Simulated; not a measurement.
Cd XLVIII, 1 electrons, occupied as 2p1 (not the ground configuration).

Calculated with a radial shooting solver on a logarithmic mesh with Libxc functionals: scalar-relativistic Kohn-Sham, r2SCAN, spin-polarised, spherical densities, finite nucleus; open shells are filled with parallel spins first (spin-orbit coupling, left out, can overturn this in heavy ions); meta-GGA in the generalised Kohn-Sham scheme; Fermi nuclear charge, rms radius 4.6087 fm.

Energy parts (hartree):
| part | energy |
|---|---|
| total | -292.37638 |
| kinetic | 299.89565 |
| electron-nucleus | -593.08412 |
| Hartree | 4.46422 |
| exchange-correlation | -3.65212 |

Orbitals (lengths in bohr, moments of r in powers of bohr):
| orbital | occ. | eigenvalue (hartree) | <r> |
|---|---|---|---|
| 1s up | 0 | -1182.997 | 0.02998 |
| 2p up | 1 | -289.3612 | 0.1018 |
| 3p up | 0 | -126.6832 | 0.2573 |
| 3d up | 0 | -125.0596 | 0.2182 |

The highest occupied level is 2p up at -7873.9 eV. The configuration is held as typed, so some empty levels lie below it. Summed over all electrons, <r^2> = 0.01248 bohr^2, which gives a Langevin (diamagnetic) susceptibility term of -0.00988 x 10^-6 cm^3/mol. Spin moment in Bohr magnetons: 1.

Cost: the calculation behind this took 0.05 s of wall time on one thread (processor not recorded).
